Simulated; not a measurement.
The cadmium ion Cd2+, configuration [Kr] 4d8 5d2 (not the ground configuration). All-electron calculation, scalar-relativistic Kohn-Sham, BLYP, spin-polarised, spherical densities, point nucleus; open shells are filled with parallel spins first (spin-orbit coupling, left out, can overturn this in heavy ions). Program: a radial shooting solver on a logarithmic mesh with Libxc functionals.

Radial electron density D(r) = 4 pi r^2 rho(r):

| r (bohr) | D(r) (e/bohr) | spin D(r) |
|---|---|---|
| 0.001046 | 1.460 | -0.0000157 |
| 0.001218 | 1.909 | -0.0000206 |
| 0.001406 | 2.455 | -0.0000264 |
| 0.001637 | 3.191 | -0.0000343 |
| 0.001891 | 4.078 | -0.0000438 |
| 0.002201 | 5.262 | -0.0000564 |
| 0.002542 | 6.668 | -0.0000714 |
| 0.00296 | 8.515 | -0.0000910 |
| 0.003418 | 10.67 | -0.000114 |
| 0.003979 | 13.44 | -0.000143 |
| 0.004595 | 16.59 | -0.000176 |
| 0.00535 | 20.51 | -0.000216 |
| 0.006178 | 24.80 | -0.000261 |
| 0.007192 | 29.91 | -0.000312 |
| 0.008373 | 35.52 | -0.000368 |
| 0.00967 | 41.10 | -0.000423 |
| 0.01126 | 46.99 | -0.000479 |
| 0.013 | 52.20 | -0.000526 |
| 0.01514 | 56.84 | -0.000563 |
| 0.01748 | 59.96 | -0.000579 |
| 0.02035 | 61.54 | -0.000562 |
| 0.0235 | 61.27 | -0.000489 |
| 0.02736 | 59.34 | -0.000292 |
| 0.0316 | 56.62 | 0.000135 |
| 0.03678 | 53.99 | 0.00114 |
| 0.04248 | 53.04 | 0.00316 |
| 0.04945 | 54.83 | 0.00757 |
| 0.05757 | 59.85 | 0.0164 |
| 0.06649 | 66.72 | 0.0318 |
| 0.0774 | 73.91 | 0.0601 |
| 0.08939 | 77.94 | 0.104 |
| 0.1041 | 76.99 | 0.173 |
| 0.1202 | 71.01 | 0.262 |
| 0.1399 | 61.96 | 0.378 |
| 0.1616 | 54.95 | 0.491 |
| 0.1881 | 52.93 | 0.583 |
| 0.2172 | 56.40 | 0.608 |
| 0.2529 | 61.79 | 0.534 |
| 0.2944 | 62.88 | 0.357 |
| 0.34 | 56.48 | 0.149 |
| 0.3958 | 43.33 | -0.000839 |
| 0.4572 | 30.01 | 0.0453 |
| 0.5322 | 20.61 | 0.373 |
| 0.6146 | 17.86 | 0.919 |
| 0.7155 | 19.01 | 1.58 |
| 0.8264 | 20.07 | 2.06 |
| 0.962 | 18.60 | 2.20 |
| 1.111 | 14.84 | 1.98 |
| 1.293 | 9.994 | 1.50 |
| 1.494 | 6.011 | 1.01 |
| 1.739 | 3.132 | 0.625 |
| 2.024 | 1.566 | 0.462 |
| 2.338 | 0.9340 | 0.488 |
| 2.722 | 0.7556 | 0.611 |
| 3.143 | 0.7426 | 0.702 |
| 3.659 | 0.6847 | 0.676 |
| 4.226 | 0.5344 | 0.533 |
| 4.92 | 0.3287 | 0.329 |
| 5.682 | 0.1640 | 0.164 |
| 6.615 | 0.06002 | 0.0600 |
| 7.639 | 0.01743 | 0.0174 |
| 8.893 | 0.003373 | 0.00337 |
| 10.27 | 0.0004947 | 0.000495 |

D(r) has 4 maxima, at r = 0.0213, 0.0938, 0.281, 0.826 bohr, and minima at 0.0421, 0.182, 0.620 bohr, inside which lie 2.01, 11.13, 29.00 electrons.

Run time: the run behind this needed 0.21 s on one thread (processor not recorded).
